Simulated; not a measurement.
```yaml
crystal:
  periodic: [false, false, false]
  atoms:
    - {symbol: N, position_ang: [0.862796, -2.346569, -1.070251]}
    - {symbol: C, position_ang: [0.415743, -1.611440, -0.294893]}
    - {symbol: O, position_ang: [-0.079410, -0.840645, 0.583696]}
    - {symbol: In, position_ang: [-0.378491, 1.156073, 0.411061]}
    - {symbol: F, position_ang: [0.230600, 1.665632, -1.335710]}
    - {symbol: H, position_ang: [-1.051229, 1.976939, 1.706096]}
basis:
  gaussian: {orbitals: def2-mTZVPP}
hamiltonian: {xc: {name: HF}}
correlation: {active_space: {window: {electrons: 3, orbitals: 2}}}
scf: {lower_state_search: off}
output: {forces: true}
```

```sh
$ dft run in.yaml --threads 2 --pin off --events-out ev --progress --plain --max-ram 4352MiB
```

Shortened log:

```
Functional definition: HF
1297 factors; integrals over basis functions are off by at most 5.6e-4 eV
mean field evaluation 1: about -12417.1781 eV, gradient 5.1e1 eV
mean field evaluation 2: about -12417.2387 eV, gradient 5.1e1 eV
mean field evaluation 4: about -12422.6775 eV, gradient 4.5e0 eV
mean field evaluation 8: about -12422.7682 eV, gradient 6.1e-1 eV
mean field evaluation 16: about -12422.7700 eV, gradient 1.4e-6 eV
mean field -12422.76995734 eV, -456.5283754765 hartree, gradient 1.4e-6 eV, S^2 0.000000; 0 other end points of the search recorded, 0 dependent functions left out
reference -12422.76995734 eV, -456.5283754765 hartree; 26, 26 occupied and 106, 106 virtual orbitals, 1297 factors
Error: 3 electrons in 2 orbitals form no window around the highest filled level of the reference
```

Problem. Something in this input is off. What?

Solution. The active space doesn't fit the electrons. The run stopped with an error.

The run that failed lasted 1.6 s of wall time on 2 threads of Arm Neoverse V1. The host was shared with other jobs. The program was a development build.
